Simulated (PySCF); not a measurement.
NO2, SMILES O=N[O-], charge -1. Heavy atoms are numbered as in [N:1]([O-:2])=[O:3].

Geometry: TPSSh-D3(BJ)/def2-TZVPD.

The numbers are results of PBE/def2-TZVPD (PySCF), not measurements.

Atomic charges (e), one atom of each kind:

```json
[
 {"atom": "N1", "IAO": "0.11", "meta-Löwdin": "(withheld)"},
 {"atom": "O2", "IAO": "-0.55", "meta-Löwdin": "(withheld)"}
]
```

Question: What belongs in the gaps? (An estimate is asked for; the answer gives what the named calculation found.)

Answer: 
- N1, meta-Löwdin: 0.10
- O2, meta-Löwdin: -0.55
